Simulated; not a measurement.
Reactions of BClH2O, SMILES `OBCl`.

Gas-phase electronic energies from the program, PBE0-D4/def2-TZVP geometries. CCSD(T)/CBS adds triple-zeta CCSD(T) − MP2 to the extrapolated MP2 energy (def2 sets, frozen cores). This one scheme is used for every species, atoms too. Functionals use def2-TZVPP. Open shells (•) are unrestricted, without spin–orbit coupling. def2 core potentials past Kr. Bonds to Br, Ga, Ge, In, Se are less sure, by a few kJ/mol each and by 10 to 20 or more in all where they break to atoms, as the def2 sets lack core-valence functions. Scalar relativity is left out up to krypton. Each species was taken in one conformer, which may not be the lowest.

```json
{"reaction": "`OBCl` + `CC[SiH2][SiH2]F` → `OB[SiH2][SiH2]F` + `CCCl`", "ωB97M-V (kJ/mol)": "159", "MP2/CBS(def2) (kJ/mol)": "167", "CCSD(T)/CBS(def2) (kJ/mol)": "156"}
{"reaction": "`OBCl` + `CCO` → `CCOBO` + HCl", "ωB97M-V (kJ/mol)": "-45", "MP2/CBS(def2) (kJ/mol)": "-42", "CCSD(T)/CBS(def2) (kJ/mol)": "-45"}
{"reaction": "`OBCl` + `OCF` → `OBOCF` + HCl", "ωB97M-V (kJ/mol)": "-33", "MP2/CBS(def2) (kJ/mol)": "-30", "CCSD(T)/CBS(def2) (kJ/mol)": "-33"}
{"reaction": "`OBCl` + `OCF` → `OC(F)BCl` + H₂O", "ωB97M-V (kJ/mol)": "162", "MP2/CBS(def2) (kJ/mol)": "160", "CCSD(T)/CBS(def2) (kJ/mol)": "157"}
{"reaction": "`OBCl` + `CC#[C][GeH3]` → `CC#CBO` + `[Cl][GeH3]`", "ωB97M-V (kJ/mol)": "-7", "MP2/CBS(def2) (kJ/mol)": "-1", "CCSD(T)/CBS(def2) (kJ/mol)": "-2"}
{"reaction": "`OBCl` + `C=CO[SiH2]C` → `C=COB(O)Cl` + `C[SiH3]`", "ωB97M-V (kJ/mol)": "-24", "MP2/CBS(def2) (kJ/mol)": "-18", "CCSD(T)/CBS(def2) (kJ/mol)": "-22"}
{"reaction": "`OBCl` → `O[B]Cl`• + H•", "ωB97M-V (kJ/mol)": "471", "MP2/CBS(def2) (kJ/mol)": "461", "CCSD(T)/CBS(def2) (kJ/mol)": "470"}
{"reaction": "`OBCl` + `CC[N](C)[InH][Cl]` → `CCN(C)BCl` + `[OH][InH][Cl]`", "ωB97M-V (kJ/mol)": "-28", "MP2/CBS(def2) (kJ/mol)": "-24", "CCSD(T)/CBS(def2) (kJ/mol)": "-24"}
{"reaction": "`OBCl` + `[OH][Ga]([Cl])[Br]` → `OB(O)Cl` + `[Cl][GaH][Br]`", "ωB97M-V (kJ/mol)": "-76", "MP2/CBS(def2) (kJ/mol)": "-64", "CCSD(T)/CBS(def2) (kJ/mol)": "-67"}
{"reaction": "`OBCl` + H₂Se → `ClB[SeH]` + H₂O", "ωB97M-V (kJ/mol)": "75", "MP2/CBS(def2) (kJ/mol)": "57", "CCSD(T)/CBS(def2) (kJ/mol)": "63"}
```

Largest T1 diagnostic: 0.015, for `[OH][InH][Cl]`.

Wall-clock times of runs on species here (2 to 15 atoms): PBE0-D4/def2-TZVPP single point (26 runs), 0.2 to 23 s each on 2 to 4 threads, plus one NVIDIA H100 GPU for 3 of the runs; wB97M-V/def2-TZVPP single point (26 runs), 0.55 to 30 s each on 2 to 4 threads, plus one NVIDIA H100 GPU for 3 of the runs; PBE0-D4/def2-TZVP relaxation (26 runs), 0.65 to 88 s each on 2 to 4 threads, plus one NVIDIA H100 GPU for 3 of the runs; PBE0-D4/def2-TZVP vibrational analysis (18 runs), 0.8 s to 4 min each on 2 to 4 threads. They ran on various AMD EPYC and Arm Neoverse processors (where recorded). Some hosts and some GPUs were shared, and the program was a development build.
